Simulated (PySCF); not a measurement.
# Excitation energy of Rn by level of theory

Rn [Rn] (1S) → Rn [Xe] 4f14 5d10 6s1 6p6 7s1 (3S), as a difference of total energies. All numbers are calculated (PySCF 2.14, scalar relativity by spin-free X2C-1e, in aug-cc-pVQZ-DK3 (10s9p7d4f2g, 118 functions)). The calculations carry no spin-orbit coupling.

```tsv
method	excitation energy (eV)
UHF	24.465
PBEsol	22.344
M06	22.150
```

The upper state lies above the first ionisation limit, where it may autoionise and the basis confines it. A Rydberg-like electron needs more diffuse functions than a valence basis has.

The promoted electron is Rydberg-like, and one or two diffuse shells describe it only roughly, which tends to raise the upper state.
